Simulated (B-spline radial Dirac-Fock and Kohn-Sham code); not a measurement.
# Relativistic shifts of the levels of No¹¹⁺

System: No¹¹⁺ in the configuration [Rn] 5f5 (tabulated as the ground configuration, which this calculation does not bear out).

Both columns are ΔSCF binding energies of the configuration average from a radial finite-basis atomic code: non-relativistic Hartree-Fock with a point nucleus, and Dirac-Fock with a finite nucleus and the Coulomb interaction alone, averaged over the two j levels with weights 2j+1.

```csv
shell,Hartree-Fock (eV),Dirac-Fock (eV),shift (eV),shift (%)
1s,125363.9,150496.6,+25132.65,+20.05
2s,22544.4,29624.0,+7079.60,+31.40
2p,21866.1,24329.8,+2463.74,+11.27
3s,6108.7,7958.3,+1849.64,+30.28
3p,5770.7,6483.2,+712.53,+12.35
3d,5145.4,5108.6,-36.79,-0.71
4s,1825.4,2349.4,+523.97,+28.70
4p,1662.4,1856.0,+193.65,+11.65
4d,1358.9,1342.0,-16.91,-1.24
4f,933.6,869.5,-64.09,-6.86
5s,585.0,725.7,+140.74,+24.06
5p,513.9,559.4,+45.54,+8.86
5d,384.4,374.0,-10.42,-2.71
5f,230.9,213.5,-17.41,-7.54
6s,223.6,260.8,+37.28,+16.68
6p,194.3,205.1,+10.76,+5.54
```

Relativity binds 1s, 2s, 2p, 3s, 3p, 4s, 4p, 5s, 5p, 6s, 6p more strongly, among those listed most of all 2s in relative terms, and 3d, 4d, 4f, 5d, 5f more weakly, because the contracted s and p shells screen the nucleus better.
